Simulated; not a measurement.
Calculated with an electronic-structure code (gas phase, PBE0-D4/def2-TZVP geometries, no zero-point term in ΔE). CCSD(T)/CBS adds triple-zeta CCSD(T) − MP2 to the extrapolated MP2 energy (def2 sets, frozen cores). DFT in def2-TZVPP. Each species was taken in one conformer, which may not be the lowest.

Reaction (cleavage of the Si–B bond): `CB(N)[SiH2]Cl` + `CN[SiH2]F` → `CN([SiH2]F)[SiH2]Cl` + `CBN`

Task: Is it downhill or uphill in electronic energy at CCSD(T)/CBS, and by how much? (Best estimate.)

Result: Computed: Downhill: ΔE = -0.85 eV.

Task: What do these levels give: PBE0-D4, r2SCAN, MP2/def2-TZVPP, SCS-MP2/def2-TZVPP, MP2/CBS(def2), CCSD/CBS(def2)? (An estimate is asked.)

Result: Computed: PBE0-D4 -0.72, r2SCAN -0.78, MP2/def2-TZVPP -0.93, SCS-MP2/def2-TZVPP -0.91, MP2/CBS(def2) -0.92, CCSD/CBS(def2) -0.85 eV.

Largest T1 diagnostic among the species: 0.011.

From PBE to PBE0 (25 % exact exchange), in def2-TZVPP and without D4, ΔE moves by −0.06 eV. The D4 term adds −0.06 eV with B3LYP and −0.03 eV with PBE0; it sums over pairs of atoms, weighted by their polarisabilities, and B3LYP, whose exchange is more repulsive, gets the larger term.

B3LYP here is the variant with VWN-RPA as its local correlation; programs differ in this.

Wall-clock times of runs on species here (9 to 13 atoms): PBE0-D4/def2-TZVPP single point (4 runs), 1.8 to 7 s each on 2 to 4 threads, plus one NVIDIA H100 GPU for one of the runs; PBE0-D4/def2-TZVP vibrational analysis (2 runs), 65 s to 3.2 min each on 2 threads. They ran on AMD EPYC 7R13 or Arm Neoverse V2 (where recorded). Some hosts and some GPUs were shared, and the program was a development build.
